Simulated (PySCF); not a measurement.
**Deuteron quadrupole couplings in `[SiH3]CC1=CCCC=C1`**

Compound: C7H12Si.
Z-matrix (Å and degrees, GFN2-xTB geometry), rows numbered from 1:
```
Si
C   1  1.9086
C   2  1.4930  1  110.94
C   3  1.3351  2  123.43  1   102.33
C   4  1.5016  3  121.52  2   179.20
C   5  1.5279  4  111.16  3    32.07
C   6  1.4998  5  110.82  4   -44.10
C   7  1.3297  6  120.85  5    31.43
H   1  1.4636  2  109.80  3    59.32
H   1  1.4652  2  108.62  3   179.06
H   1  1.4633  2  108.95  3   -60.87
H   2  1.0917  1  109.43  3  -121.14
H   2  1.0909  1  109.50  3   121.46
H   4  1.0810  3  121.06  2     3.32
H   5  1.0915  4  110.29  3   154.42
H   5  1.0982  4  108.50  3   -88.42
H   6  1.0977  5  109.75  4    75.26
H   6  1.0913  5  110.15  4  -166.80
H   7  1.0803  6  117.53  5  -151.76
H   8  1.0808  3  117.51  2   -15.57
```

Level: PBE0/pcSseg-1 (PySCF, non-relativistic); Q(2H) = 0.00286 b; rigid geometry, the same for H and D, with no vibrational averaging.

**Question.** Rank these positions by the coupling χzz of a deuteron there, largest first.
A. H13 (methylene hydrogen)
B. H9 (Si–H hydrogen)
C. H18 (methylene hydrogen)
D. H16 (methylene hydrogen)
E. H20 (vinylic hydrogen)

**Answer.** E (220 kHz), A (210 kHz), C (205 kHz), D (198 kHz), B (110 kHz).

**Question.** Give the electric field gradient Vzz (the principal value of largest size), its asymmetry and the 2H coupling at each hydrogen.

**Answer.** 
| atom | bonded to | bond length (Å) | Vzz (au) | η | χzz (kHz) |
| --- | --- | --- | --- | --- | --- |
| H9 | Si1 | 1.464 | 0.1630 | 0.02 | 110 |
| H10 | Si1 | 1.465 | 0.1620 | 0.01 | 109 |
| H11 | Si1 | 1.463 | 0.1634 | 0.01 | 110 |
| H12 | C2 | 1.092 | 0.3109 | 0.04 | 209 |
| H13 | C2 | 1.091 | 0.3119 | 0.04 | 210 |
| H14 | C4 | 1.081 | 0.3291 | 0.08 | 221 |
| H15 | C5 | 1.092 | 0.3052 | 0.03 | 205 |
| H16 | C5 | 1.098 | 0.2946 | 0.02 | 198 |
| H17 | C6 | 1.098 | 0.2956 | 0.02 | 199 |
| H18 | C6 | 1.091 | 0.3055 | 0.02 | 205 |
| H19 | C7 | 1.080 | 0.3292 | 0.06 | 221 |
| H20 | C8 | 1.081 | 0.3272 | 0.07 | 220 |

**Question.** Average by the element that carries the hydrogen.

**Answer.** on Si: 109 kHz over 3 positions, mean bond length 1.464 Å; on C: 210 kHz over 9 positions, mean bond length 1.089 Å.

**Question.** How does χzz go with the bond length over the 9 C–H bonds?

**Answer.** A straight-line fit has a slope of -13.0 kHz for each 0.01 Å, with a correlation coefficient of -0.99, over lengths from 1.080 to 1.098 Å. The longer bonds have the smaller couplings here.

**Question.** Give the 2H NMR doublet splittings at H17 for a magnetic field along the z, y and x axes of the gradient: 3χ/2, 3χ(1 + η)/4, 3χ(1 − η)/4.

**Answer.** With |χ| = 198.6 kHz and η = 0.024: 298, 153 and 145 kHz, to first order and without motion.

Isolated species at its GFN2-xTB geometry (one conformer only). GFN2-xTB bond lengths can be off by several hundredths of an ångström, more for odd bonds, and the gradients follow them. The small basis limits the accuracy of the gradients.

Timing: the PBE0/pcSseg-1 NMR shielding run behind this (20 atoms in its input) took 31 s of wall time on one thread (processor not recorded).
